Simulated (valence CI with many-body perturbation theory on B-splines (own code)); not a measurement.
# Sensitivity of CI+MBPT for Sg⁷³⁺

Computed by configuration interaction combined with many-body perturbation theory (CI+MBPT): five valence electrons over a frozen Dirac-Fock core [Ar] 3d10, radial functions for each j: 6 s, 6 p, 5 d, 3 f, 1 g, with the one-electron correlation potential Σ1, the two-electron term Σ2, the three-electron term Σ3, Breit, model QED; selected CI, second order for the rest, scaled by the run's own slope (own B-spline code, finite nucleus).

The last digits are not significant, and no measured levels were compared; by estimate large intervals hold to a few tenths of a per cent, small ones and those within an open d or f shell to about a per cent. Among the levels kept, up to 440 cm⁻¹ of a level comes from second order outside the variational space, and about a tenth of that is noise between levels of different J, which matters for small intervals.

The reference run has the lowest level (4s^2 4p1/2^2 4p3/2) J=3/2 and an ionisation energy of 5681.32 eV. Its largest variational space holds 10000 state functions.

Levels are named by their leading jj configuration (3d3/2^4 stands for four electrons in 3d with j = 3/2), which in mixed levels can hold well under half, so a name can repeat and another be missing. Letters in brackets count levels of one name in rising energy.

Changed runs:
A. scale of Σ1 1 → 0
B. averaging of valence orbitals over low configurations on → off
C. natural orbitals for correlation on → off
D. scale of Σ1 1 → 2 (bad on purpose)

Excitation energies of the reference run in cm⁻¹, and shifts in cm⁻¹:

```
                             Level  Reference      A        B      C      D
        (4s^2 4p1/2^2 4d3/2) J=3/2    2214570  +3631      +56    +44  -3637
        (4s^2 4p1/2^2 4d5/2) J=5/2    3362370  +1482      +64    -27  -1484
        (4s^2 4p1/2 4p3/2^2) J=3/2    5446010  -6025     +0.4   -821  +6030
        (4s^2 4p1/2 4p3/2^2) J=5/2    5507020  -5793     +1.7   -647  +5782
        (4s^2 4p1/2 4p3/2^2) J=1/2    5607120  -6027      -11   -340  +6032
        (4s^2 4p1/2^2 4f5/2) J=5/2    5748450  +2158      +44   -266  -2137
        (4s^2 4p1/2^2 4f7/2) J=7/2    6105920   +749      +93   -390   -742
        (4s 4p1/2^2 4p3/2^2) J=5/2    7017330  -3892     +4.9  -1050  +3892
        (4s 4p1/2^2 4p3/2^2) J=1/2    7223420  -3862     -4.8   -587  +3862
        (4s 4p1/2^2 4p3/2^2) J=3/2    7236510  -3783     +5.7   -708  +3782
(4s^2 4p1/2 4p3/2 4d3/2) J=5/2 [a]    7642180  -2387      +53   -862  +2386
(4s^2 4p1/2 4p3/2 4d3/2) J=3/2 [a]    7656320  -2411      +51   -933  +2409
            Ionisation energy (eV)    5681.32  -1.76  +0.0021  -0.30  +1.76
```

Cost: 4 timed runs behind this took 28 to 29 s of wall time each, on one thread of Arm Neoverse V2. The hosts were shared with other jobs.
